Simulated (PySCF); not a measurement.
**Levels of Bh⁷⁰⁺ from EOM-EA-GCCSD**

Reference: closed-shell Bh⁷¹⁺, [Kr]; one electron is added. Calculated with PySCF 2.14, two-component X2C-1e with screened spin-orbit coupling, an uncontracted even-tempered set (17 s from 6.4 bohr⁻², ratio 2.6; 16 p from 8.3 bohr⁻², ratio 2.6; 11 d from 8.3 bohr⁻², ratio 2.6; 5 f from 8.5 bohr⁻², ratio 2.8); frozen [Ar] 3d10; the 110 highest virtual spinors dropped; of the others 74 kept and the rest restored at second order. No Breit or QED terms. Binding energies in eV.

```json
{"level": "4d3/2", "Koopmans": "5172.0", "second order": "5173.9", "EOM-CCSD": "5173.9"}
{"level": "4d5/2", "Koopmans": "5039.1", "second order": "5040.8", "EOM-CCSD": "5040.8"}
```

For comparison, the ionisation energy of Bh⁷⁰⁺ is 5170 ± 60 eV (theoretical estimate listed by NIST; NIST Atomic Spectra Database, ionization energies).

Cost: the PySCF run behind this took 8.5 s on one thread of Arm Neoverse V2. The host was shared, so the time is rough. Work shared with other runs, such as the integrals, isn't counted.
